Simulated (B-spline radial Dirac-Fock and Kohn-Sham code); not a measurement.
## X-ray form factors of thorium in several charge states

These are calculated numbers from an atomic code on a B-spline grid; the model is relativistic Hartree-Fock (Dirac-Fock) wave functions, averaged over the configuration.

Configurations: Th⁷¹⁺ [Ar] 3d1; Th⁷²⁺ [Ne] 3s2 3p6; Th⁷³⁺ [Ne] 3s2 3p5; Th⁷⁴⁺ [Ne] 3s2 3p4; Th⁷⁷⁺ [Ne] 3s2 3p1. The first column is f₀ of Th⁷¹⁺, the others are differences from it.

```
s (Å⁻¹)   Th⁷¹⁺  Δ Th⁷²⁺  Δ Th⁷³⁺  Δ Th⁷⁴⁺  Δ Th⁷⁷⁺
      0  19.000   -1.000   -2.000   -3.000   -6.000
    0.1  18.982   -0.998   -1.997   -2.995   -5.989
    0.2  18.929   -0.994   -1.986   -2.979   -5.958
    0.3  18.840   -0.986   -1.969   -2.953   -5.905
    0.4  18.717   -0.975   -1.946   -2.917   -5.832
    0.5  18.560   -0.962   -1.916   -2.871   -5.739
    0.7  18.153   -0.926   -1.838   -2.751   -5.499
    0.9  17.631   -0.881   -1.739   -2.599   -5.193
    1.1  17.012   -0.827   -1.623   -2.421   -4.832
    1.4  15.942   -0.736   -1.424   -2.117   -4.218
```
